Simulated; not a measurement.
Results at the PBE0-D4/def2-TZVP geometry: HOMO–LUMO gap (ωB97M-V/def2-TZVPP) 11.79 eV; HOMO energy (ωB97M-V/def2-TZVPP) -9.76 eV; HOMO energy (B3LYP/def2-TZVPP) -7.32 eV.

Question: Which molecule gave them?
A. `C=[C](C)[GeH3]`
B. `CC1SB1F`
C. `C1[CH2][GeH2][CH2]1`
D. `C#C/N=C/O`

Answer: A. The others give `C#C/N=C/O`: 10.53, -9.24, -6.90; `C1[CH2][GeH2][CH2]1`: 12.14, -9.95, -7.56; `CC1SB1F`: 11.31, -9.78, -7.37.

B3LYP here is the variant with VWN-RPA as its local correlation; programs differ in this.

Wall times of runs on species here: PBE0-D4/def2-TZVP vibrational analysis (3 runs), 32 s to 3.2 min each. They ran on 2 to 4 threads of AMD EPYC 7B13 or Arm Neoverse V1 (where recorded). Some shared hosts; development build.
